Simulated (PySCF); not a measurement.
Substituent chemical shifts

Parent skeleton `[Cl:1][C:2]1=[CH:3][CH:4]=[CH:5][SiH2:6]1`; one hydrogen on atom 5 is replaced by X. Hydrogens on one atom are averaged.

Gas phase, single conformer, rapidly exchanging positions averaged, no relativistic terms. NMR shieldings at PBE0/pcSseg-1/GIAO; coordinates at the GFN2-xTB level; PySCF 2.14.0 with density-fitted response routines.

Scale: 35Cl vs HCl; 13C, 29Si, 1H against TMS (reference shieldings calculated alike).

Parent (X = H): Cl1 216.2, C2 154.0, C3 150.8, C4 156.5, C5 129.5, Si6 -47.2, H(C3) 6.96, H(C4) 7.19, H(Si6) 4.56 ppm. Effects are Δδ = δ(X) − δ(H), positive for deshielding.

Task: Order these by the shift of C4, most shielded first.
A. X = COOH
B. X = CH=NMe
C. X = CCl3
D. X = OSiH3
E. X = ethynyl
F. X = COCH3

Result: D (-25.9 ppm), C (-8.7 ppm), B (-0.6 ppm), F (+2.0 ppm), E (+5.8 ppm), A (+11.7 ppm).

Task: Order these by the shift of Si6, most shielded first.
A. X = nPr
B. X = isopropenyl
C. X = CCl3
D. X = OSiH3
E. X = CH2SiH3

Result: D (-21.0 ppm), E (-4.3 ppm), B (-2.7 ppm), A (+0.3 ppm), C (+2.6 ppm).

Cost: 10 timed runs behind this (PBE0/pcSseg-1 NMR shielding; inputs of 11 to 20 atoms) needed 28 to 56 s of wall time each (median 42 s), on one thread of various Arm Neoverse and Intel Xeon processors. The hosts were shared with other jobs.
